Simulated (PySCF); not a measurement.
Job file and geometry (Å, from GFN2-xTB) of an NMR shielding run on `O(C)[C]1([GeH3])CC1`, C₄H₁₀GeO, GIAO PBE0/pcSseg-1 NMR shielding, non-relativistic, gas phase in PySCF; density fitting, a coarse starting grid and PySCF grid level 2 are the driver's defaults:

```
$ OMP_NUM_THREADS=1 python probes_run.py task.json out

{"job": {"kind": "nmr", "xc": "PBE0", "basis": "pcSseg-1"}, "charge": 0, "multiplicity": 1}
C      1.989685     0.617447     0.226093
O      1.129448     0.194046    -0.799958
C     -0.144439    -0.154951    -0.332934
Ge    -1.246896     1.345968     0.325520
C     -0.808558    -1.267253    -1.086374
C     -0.312246    -1.510119     0.302362
H      2.938215     0.868382    -0.244862
H      1.588903     1.506346     0.734213
H      2.144786    -0.171464     0.971041
H     -2.694840     1.001443     0.181322
H     -1.026986     1.631169     1.783740
H     -0.970765     2.602696    -0.433221
H     -0.250748    -1.703557    -1.900528
H     -1.874496    -1.211146    -1.256809
H     -1.035291    -1.613079     1.100467
H      0.566629    -2.126984     0.418520
```

Q: What does the program print?

A: 
```
coarse grid: 58040 points
cycle   1  E = -2309.7292043359  dE =  7.907e-02  |g| = 9.807e-01  |ddm| = 3.576e+00
cycle   2  E = -2309.6542680599  dE =  7.494e-02  |g| = 1.129e+00  |ddm| = 1.347e+00
cycle   3  E = -2309.8164726696  dE = -1.622e-01  |g| = 1.811e-01  |ddm| = 9.701e-01
cycle   4  E = -2309.8216959641  dE = -5.223e-03  |g| = 6.310e-02  |ddm| = 1.661e-01
cycle   5  E = -2309.8222541997  dE = -5.582e-04  |g| = 8.320e-03  |ddm| = 5.008e-02
cycle   6  E = -2309.8222689674  dE = -1.477e-05  |g| = 2.126e-03  |ddm| = 1.049e-02
cycle   7  E = -2309.8222699487  dE = -9.813e-07  |g| = 5.864e-04  |ddm| = 2.231e-03
final grid: 122800 points
cycle   8  E = -2309.8221971337  dE = -5.427e-08  |g| = 6.909e-04  |ddm| = 2.273e-03
cycle   9  E = -2309.8221970913  dE =  4.239e-08  |g| = 8.397e-04  |ddm| = 1.183e-03
cycle  10  E = -2309.8221972318  dE = -1.405e-07  |g| = 4.171e-05  |ddm| = 6.316e-04
cycle  11  E = -2309.8221972321  dE = -3.183e-10  |g| = 1.635e-05  |ddm| = 5.066e-05
converged SCF energy = -2309.8221972321

GIAO shielding tensors (ppm)
atom      isotropic    diamagn.    paramagn.     s11        s22        s33       span
  0 C      127.101     246.502    -119.402     99.023    101.266    181.014     81.991
  1 O      289.922     397.092    -107.171    230.317    275.263    364.186    133.869
  2 C      130.269     249.526    -119.258     87.925     91.646    211.235    123.311
  3 Ge    1547.728    2755.465   -1207.736   1461.424   1484.229   1697.532    236.108
  4 C      170.785     253.178     -82.392    132.957    174.841    204.558     71.600
  5 C      177.059     252.365     -75.307    140.328    177.566    213.282     72.954
  6 H       28.090      29.118      -1.028     23.820     25.145     35.304     11.484
  7 H       28.449      30.809      -2.360     23.903     27.684     33.760      9.858
  8 H       28.490      30.875      -2.386     24.503     26.526     34.440      9.938
  9 H       28.663      29.696      -1.034     21.618     24.208     40.163     18.545
 10 H       27.671      29.581      -1.911     20.901     23.194     38.918     18.017
 11 H       27.817      29.186      -1.369     21.401     22.445     39.605     18.204
 12 H       30.675      31.267      -0.592     25.274     27.462     39.288     14.014
 13 H       31.080      31.749      -0.669     24.495     28.650     40.095     15.600
 14 H       31.492      31.892      -0.400     24.953     28.842     40.681     15.728
 15 H       30.880      31.549      -0.668     26.280     27.032     39.329     13.050
```

Relativistic effects, spin–orbit coupling among them, are left out; they matter for Ge and for the light atoms bonded to it.

Size and cost of the density-fitted run: 176 basis functions, 33 s wall time on 1 thread of an Arm Neoverse V1, shared host; peak memory 0.84 GiB.
